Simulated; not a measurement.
A geometry optimisation was started from the structure below. [BH4O3]+ (intended: SMILES OB(O)[OH2+]), torsions set: O1-B2-O4-H7 = 90 deg, O4-B2-O3-H6 = 180 deg.

```xyz
8

O      0.9078    -0.8602    -0.2882
B      0.1241     0.1637    -0.0705
O      0.3664     1.4384    -0.0543
O     -1.2943    -0.3477     0.2140
H      1.8560    -0.7743    -0.4107
H      1.1839     1.9092    -0.2086
H     -1.4328    -0.5081     1.1665
H     -1.7112    -1.0211    -0.3483
```
Charge +1, spin multiplicity 1.

Where does a relaxation with B3LYP (VWN5)/def2-TZVP, restricted as run take it?

After 10 energy evaluations the energy has fallen by 11.5 kcal/mol and the intended bonds are there. The end point (C2v): minimum. The set torsions now read 179, -180°.

Final geometry:
Bonds (Å): O1–B2 1.324, O1–H5 0.965, B2–O3 1.324, B2–O4 1.495, O3–H6 0.965, O4–H7 0.973, O4–H8 0.973; angles (°): B2–O1–H5 121.7, O1–B2–O3 140.5, O1–B2–O4 109.7, O3–B2–O4 109.7, B2–O3–H6 121.7, B2–O4–H7 122.2, B2–O4–H8 122.2, H7–O4–H8 115.7.

Bonds are judged by distance (1.2 times the sum of covalent radii, 1.32 for bridging hydrogen, 1.5 where pieces are held stiffly; atoms across a flat four-ring of two O, N, S or halogen bridges, and doubly bridged s-block atoms, are not joined).
